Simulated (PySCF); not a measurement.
H4O, SMILES [OH4+2], charge +2. Atoms are numbered in the order given.

```xyz
5

O      0.0000     0.0000     0.0000
H     -0.6029     0.6029    -0.6029
H      0.6029     0.6029     0.6029
H      0.6029    -0.6029    -0.6029
H     -0.6029    -0.6029     0.6029
```
Charge +2, spin multiplicity 1.

Geometry optimised at r2SCAN-D4/def2-TZVPD.

The numbers are results of r2SCAN/def2-TZVPD (PySCF), not measurements.

Atomic charges (e):

```tsv
atom	meta-Löwdin	IAO
O1	-0.20	[?]
H2	0.55	[?]
H3	0.55	[?]
H4	0.55	[?]
H5	0.55	[?]
```

Q: Some entries are withheld; supply them. (An estimate is asked for; the answer gives what the named calculation found.)

A: 
- O1, IAO: -0.30
- H2, IAO: 0.58
- H3, IAO: 0.58
- H4, IAO: 0.58
- H5, IAO: 0.58
